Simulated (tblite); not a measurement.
A tight-binding relaxation on `CC[C@@H]([SiH2]Cl)[SiH2]OC`.

Computed with GFN2-xTB geometry optimisation, gas phase (tblite 0.8.0). Start geometry: from a force field or distance geometry. The input is one job of a driver script: a line of settings, then coordinates in Å.

Command:
```bash
OMP_NUM_THREADS=1 python probes_run.py task.json out
```

Input:
```
{"job": {"kind": "relax", "xc": "GFN2-xTB", "basis": "xTB"}, "charge": 0, "multiplicity": 1}
C     -2.553800    -0.976900     0.357500
C     -1.208200    -0.473700     0.775700
C     -0.404400    -0.240300    -0.472000
Si    -1.313200     1.048900    -1.505500
Cl    -1.915400     2.576500    -0.198600
Si     1.297600     0.374900    -0.217300
O      2.007000    -0.069100     1.271500
C      3.390900    -0.217000     1.030700
H     -2.605900    -2.068800     0.248200
H     -2.927400    -0.455200    -0.568600
H     -3.343400    -0.708900     1.122000
H     -0.706600    -1.085100     1.543500
H     -1.350000     0.543300     1.255700
H     -0.410000    -1.206000    -1.048500
H     -2.403300     0.518900    -2.293400
H     -0.269200     1.630700    -2.368700
H      1.363600     1.838300    -0.383500
H      2.155700    -0.250300    -1.261200
H      3.945100    -0.547200     1.919200
H      3.789900     0.738500     0.607600
H      3.452200    -0.954700     0.185200
```

Question: What does the run print?

Answer: 
```
step      E/eV     max force
  0    -743.30011    2.461
  1    -743.60347    0.985
  2    -743.70611    0.766
  3    -743.78142    0.860
  4    -743.86367    0.744
  5    -743.93125    0.647
  6    -743.99814    0.509
  7    -744.04439    0.514
  8    -744.09791    0.530
  9    -744.14192    0.551
... (135 lines left out)
145    -744.50849    0.038
146    -744.50862    0.026
147    -744.50873    0.022
148    -744.50881    0.023
149    -744.50891    0.022
150    -744.50898    0.018
151    -744.50903    0.012
152    -744.50906    0.011
153    -744.50908    0.011
154    -744.50910    0.010
```

«max force» is the largest atomic force in eV/Å.

Question: From which step on does the largest force stay under 0.1 eV/Å, and how much energy is left to gain from there?

Answer: From step 51 (0.092 eV/Å), 29.2 meV above the end.

Summary of the converged run: energy lowered by 27.9 kcal/mol over 154 steps; largest atomic force 0.010 eV/Å at the end.

Question: Give the final coordinates.

Answer: 0.617 Å rms from the input after alignment:
```
atom  x, y, z in Å
C1    -2.4923   -0.9355    0.6640
C2    -1.1313   -0.2568    0.7603
C3    -0.4274   -0.1134   -0.5949
Si4   -1.3731    0.9563   -1.8429
Cl5   -1.8297    2.7172   -0.9813
Si6    1.3320    0.5675   -0.3761
O7     2.0149   -0.5166    0.6174
C8     3.3096   -0.4953    1.1333
H9    -2.4036   -1.9034    0.1739
H10   -3.1906   -0.3246    0.0959
H11   -2.9083   -1.0914    1.6574
H12   -0.4928   -0.8434    1.4252
H13   -1.2554    0.7305    1.2113
H14   -0.3437   -1.1134   -1.0309
H15   -2.6261    0.3474   -2.2900
H16   -0.5467    1.2423   -3.0129
H17    1.3483    1.9049    0.2253
H18    2.0475    0.6321   -1.6574
H19    3.4239   -1.3504    1.8003
H20    3.4897    0.4257    1.6923
H21    4.0463   -0.5628    0.3295
```

Time: 2.7 s of wall time. Hardware: an Arm Neoverse N1 with one thread, shared host with 64 logical CPUs at a one-minute load of 57.
Labels such as C1 count atoms from 1, the log's own numbers from 0.
